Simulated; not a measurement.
Born–Oppenheimer molecular dynamics of Cl2FGeH (5 atoms, charge 0, multiplicity 1). It starts from a relaxed structure.

All numbers below come from RKS B3LYP/def2-SVP.

```yaml
ensemble: NVE (velocity Verlet)
time_step: 0.5 fs
steps_asked: 150
starting_velocities_drawn_for: 1500 K
seed: 796604
```

First frame:

```xyz
5
Properties=species:S:1:pos:R:3
Ge -0.051 0.000 0.028
H 0.003 0.000 1.555
F 1.568 0.000 -0.587
Cl -1.013 1.757 -0.742
Cl -1.013 -1.757 -0.742
```

**Question.** What does the run give?

**Answer.** The run went to its last step.

```json
{
  "steps done": "150",
  "time covered": "75 fs",
  "mean temperature over the second half": "586 K",
  "spread of the potential energy over the second half": "14.5 meV per atom",
  "mean potential energy of the second half above the start": "70.9 meV per atom"
}
```

The conserved energy stayed within 0.059 meV per atom of its start (net change 0.017 meV per atom), so the integration is sound. A run of 0.075 ps of so small a system gives no equilibrium averages.

**Question.** What happens to the structure?

**Answer.** The same pairs are bonded in the first frame and the last. Pairs count as bonded within 1.25 times the sum of covalent radii (0.12 Å more for H–H). Another seed would give other details.

**Question.** How do temperature and energy run in time?

**Answer.** 
```tsv
time (fs)	T (K)	potential energy less start (eV)	conserved less start (meV/atom)
0	1500	0.000	0.00
3.5	1383	0.046	0.03
7	1193	0.119	0.02
10.5	911	0.229	0.05
14	716	0.304	0.03
17.5	564	0.363	0.05
21	508	0.385	0.03
24.5	471	0.399	0.03
28	436	0.413	0.04
31.5	419	0.419	0.03
35	402	0.426	0.05
38.5	507	0.385	0.03
42	617	0.342	0.04
45.5	754	0.289	0.01
49	731	0.299	0.03
52.5	639	0.334	0.02
56	444	0.410	0.04
59.5	328	0.455	0.04
63	313	0.461	0.05
66.5	458	0.404	0.04
70	700	0.310	0.03
73.5	937	0.219	0.03
```

The run took 8.9 min on 1 thread of Arm Neoverse V1, on a shared host, peak memory 0.18 GiB.
